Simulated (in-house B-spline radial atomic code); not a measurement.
A calculation on At IX (At8+) (an excited or competing configuration): its settings, and results tabulated from the run. All numbers are computed (Dirac-Hartree-Fock, average of configuration; Fermi nucleus of rms radius 5.53912 fm) with an all-electron radial atomic-structure program (B-spline basis), not measured.

Command:
```bash
python run_scf.py task.json out
```
Settings (nuclear radius in fm, mass in u):
```
Z                85
configuration    [Kr] 4d10 4f14 5s2 5p5 5d9 9s1
hamiltonian      dirac
method           hf
spin_polarised   False
nucleus          fermi
rms_radius       5.53912
atomic_mass      209.98715
speed_of_light   137.035999084
```

Output (hartree, bohr):
```
 radial grid: 73 intervals, B-splines of order 8, outer radius 42.4138 bohr

 iter        energy (Eh)    residual
    1      -22874.296143    1.22e+00
    2      -22884.746015    2.93e-01
    3      -22886.065761    8.80e-02
    4      -22886.143638    3.39e-02
    5      -22886.153839    6.78e-03
    6      -22886.154414    3.30e-03
    7      -22886.154509    5.07e-05
    8      -22886.154509    7.23e-06
    9      -22886.154509    3.77e-07

 total energy                    -22886.15451
 kinetic                           26971.3887
 electron-nucleus                 -57835.5909
 electron-electron                  7978.0476

 first-order corrections (not in the total)
   Gaunt                            31.4901
   retardation                      -3.3351
   frequency dependence             -0.6748
   self-energy                      24.2692
   Uehling                          -5.4024
   Wichmann-Kroll                    0.2609
   recoil                            0.0353

 orbital      occ     eigenvalue          <r>       <r^2>       <1/r>       r_max    small
 1s1/2      2.000     -3547.0078    0.0152881 0.000325267     107.136    0.009303  1.06e-01
 2s1/2      2.000      -652.7275    0.0635585   0.0048513      26.676     0.05453  2.47e-02
 2p1/2      2.000      -626.7831    0.0520302    0.003404     26.5835      0.0397  2.47e-02
 2p3/2      4.000      -531.0924    0.0612877  0.00457649     20.7918     0.04773  2.15e-02
 3s1/2      2.000      -165.6605     0.165055   0.0313251     9.77972      0.1534  8.37e-03
 3p1/2      2.000      -153.9747     0.155935   0.0284406     9.67557      0.1428  8.30e-03
 3p3/2      4.000      -132.1437     0.172662   0.0346565     8.16217      0.1588  7.38e-03
 3d3/2      4.000      -113.3404     0.149884   0.0263758     8.04426      0.1232  7.24e-03
 3d5/2      6.000      -108.7893     0.154929   0.0280539     7.71537      0.1275  6.99e-03
 4s1/2      2.000       -44.1771     0.362808     0.14861      4.1516      0.3439  2.90e-03
 4p1/2      2.000       -39.0146     0.363552     0.15043     4.03762      0.3413  2.80e-03
 4p3/2      4.000       -33.4869     0.396934    0.179044     3.53689      0.3726  2.48e-03
 4d3/2      4.000       -25.1239     0.398584    0.183283     3.34434      0.3629  2.27e-03
 4d5/2      6.000       -24.0829      0.40931    0.193045     3.22996      0.3725  2.18e-03
 4f5/2      6.000       -13.1148     0.411817    0.200492       2.916       0.326  1.82e-03
 4f7/2      8.000       -12.8691     0.417457    0.205881     2.87284      0.3304  1.79e-03
 5s1/2      2.000       -12.3201     0.787625    0.692445     1.75887      0.7374  8.18e-04
 5p1/2      1.667       -10.4365     0.826952    0.766453     1.65691      0.7665  7.47e-04
 5p3/2      3.333        -9.2669     0.898164    0.902901     1.48735      0.8335  6.53e-04
 5d3/2      3.600        -6.3040      1.02361     1.18297     1.27815      0.9228  5.03e-04
 5d5/2      5.400        -6.1313      1.05027     1.24447     1.23938      0.9473  4.80e-04
 9s1/2      1.000        -1.0661      6.37137      45.086    0.214879       6.947  3.99e-05
```

Cost of the run: 1.6 s on 1 thread of Arm Neoverse V1, with other jobs on the host.

For the Dirac Hamiltonian the kinetic term is c α·p + (β - 1)c².
